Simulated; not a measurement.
All-electron atom: neutral thallium in [Xe] 4f14 5d9 6s2 6p1 5f1 (not the ground configuration).

Method: Dirac Kohn-Sham, PW91, spin-unpolarised, spherical densities, finite nucleus; open shells are shared between the two j in proportion to 2j + 1; Fermi nuclear charge, rms radius 5.4759 fm; computed with a radial shooting solver on a logarithmic mesh with Libxc functionals.

Energy parts (eV):
part                       energy
total                  -551974.14
kinetic                 639047.38
electron-nucleus      -1393364.14
Hartree                 212772.14
exchange-correlation    -10429.52

Orbitals (lengths in bohr, moments of r in powers of bohr; <r^-3> diverges for s and p1/2; r(max) is where P^2 peaks; r(90%) holds 90 % of the orbital's charge):
\begin{tabular}{lrrrrrrr}
orbital & occ. & eigenvalue (eV) & r(max) & <r^-3> & r(90%) & <r^2> & small-component weight \\ \hline
1s1/2 & 2 & -85450.88 & 0.01003 & - & 0.0299 & 0.0003691 & 9.51e-02 \\
2s1/2 & 2 & -15212.41 & 0.05837 & - & 0.107 & 0.005550 & 2.19e-02 \\
2p1/2 & 2 & -14609.18 & 0.04279 & - & 0.0934 & 0.003911 & 2.20e-02 \\
2p3/2 & 4 & -12543.25 & 0.05039 & 22400 & 0.105 & 0.005095 & 1.94e-02 \\
3s1/2 & 2 & -3639.466 & 0.1642 & - & 0.261 & 0.03599 & 7.35e-03 \\
3p1/2 & 2 & -3366.040 & 0.1530 & - & 0.252 & 0.03272 & 7.30e-03 \\
3p3/2 & 4 & -2906.762 & 0.1684 & 5262 & 0.275 & 0.03909 & 6.55e-03 \\
3d3/2 & 4 & -2453.278 & 0.1309 & 922.1 & 0.248 & 0.02986 & 6.44e-03 \\
3d5/2 & 6 & -2355.182 & 0.1351 & 756.8 & 0.254 & 0.03159 & 6.24e-03 \\
4s1/2 & 2 & -821.0799 & 0.3694 & - & 0.562 & 0.1732 & 2.52e-03 \\
4p1/2 & 2 & -703.0231 & 0.3671 & - & 0.571 & 0.1760 & 2.42e-03 \\
4p3/2 & 4 & -591.3352 & 0.3985 & 1285 & 0.620 & 0.2077 & 2.13e-03 \\
4d3/2 & 4 & -398.1151 & 0.3902 & 203.5 & 0.646 & 0.2170 & 1.93e-03 \\
4d5/2 & 6 & -377.2755 & 0.3998 & 163.1 & 0.662 & 0.2281 & 1.86e-03 \\
4f5/2 & 6 & -127.8387 & 0.3557 & 35.25 & 0.740 & 0.2591 & 1.49e-03 \\
4f7/2 & 8 & -123.2359 & 0.3602 & 33.43 & 0.750 & 0.2663 & 1.46e-03 \\
5s1/2 & 2 & -141.8485 & 0.8084 & - & 1.25 & 0.8603 & 6.65e-04 \\
5p1/2 & 2 & -102.0582 & 0.8491 & - & 1.35 & 0.9929 & 5.80e-04 \\
5p3/2 & 4 & -81.6133 & 0.9265 & 231.5 & 1.49 & 1.198 & 4.90e-04 \\
5d3/2 & 3.6 & -26.9729 & 1.087 & 23.49 & 2.00 & 2.018 & 3.03e-04 \\
5d5/2 & 5.4 & -24.6364 & 1.120 & 18.26 & 2.08 & 2.172 & 2.84e-04 \\
5f5/2 & 0.428571 & -0.4303 & 16.17 & 0.0005483 & 23.7 & 312.2 & 9.51e-07 \\
5f7/2 & 0.571429 & -0.4303 & 16.17 & 0.0005460 & 23.7 & 312.3 & 9.51e-07 \\
6s1/2 & 2 & -17.0084 & 1.995 & - & 3.34 & 5.943 & 1.02e-04 \\
6p1/2 & 0.333333 & -9.3265 & 2.367 & - & 4.20 & 9.111 & 6.50e-05 \\
6p3/2 & 0.666667 & -7.5719 & 2.650 & 19.20 & 4.74 & 11.51 & 5.11e-05 \\
\end{tabular}

The highest occupied level is 5f7/2 at -0.430 eV. The electron density at the nucleus is 2.523e+06 e/bohr^3. Summed over all electrons, <r^2> = 370.4 bohr^2, which gives a Langevin (diamagnetic) susceptibility term of -293 x 10^-6 cm^3/mol. The density falls to 0.001 e/bohr^3 at r = 4.27 bohr.

Time and hardware: the run behind this took 0.24 s of wall time on one thread (processor not recorded).
